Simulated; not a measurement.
Consider the redistribution: `COB(N)[SiH3]` + `[SH][In]([Cl])[Cl]` → `COB(N)S` + `[SiH3][In]([Cl])[Cl]`.

Program: an electronic-structure code. Geometries: PBE0-D4/def2-TZVP. ΔE: electronic, gas phase. CCSD(T)/CBS is the MP2 limit (def2-TZVPP, def2-QZVPP) plus CCSD(T) − MP2 in def2-TZVPP, frozen cores. DFT in def2-TZVPP. Elements past krypton have def2 core potentials. For In outer-core shells are correlated without core-valence functions, which leaves a few kJ/mol of doubt a bond. Each species was taken in one conformer, which may not be the lowest.

```
               species  PBE energy (Eh)
        `COB(N)[SiH3]`       -486.99484
  `[SH][In]([Cl])[Cl]`      -1508.96569
             `COB(N)S`       -594.52561
`[SiH3][In]([Cl])[Cl]`      -1401.44805
```

Problem. Work out ΔE.

Solution. ΔE = (-594.52561) + (-1401.44805) − (-486.99484) − (-1508.96569) = -0.01313 Eh = -0.36 eV. CCSD(T)/CBS gives -0.33 eV.

Largest T1 diagnostic among the species: 0.013.

Wall times of runs on species here: PBE0-D4/def2-TZVP vibrational analysis (3 runs), 1.7 to 2.3 min each. They ran on 2 to 4 threads of Arm Neoverse V1 (where recorded). Some shared hosts; development build.
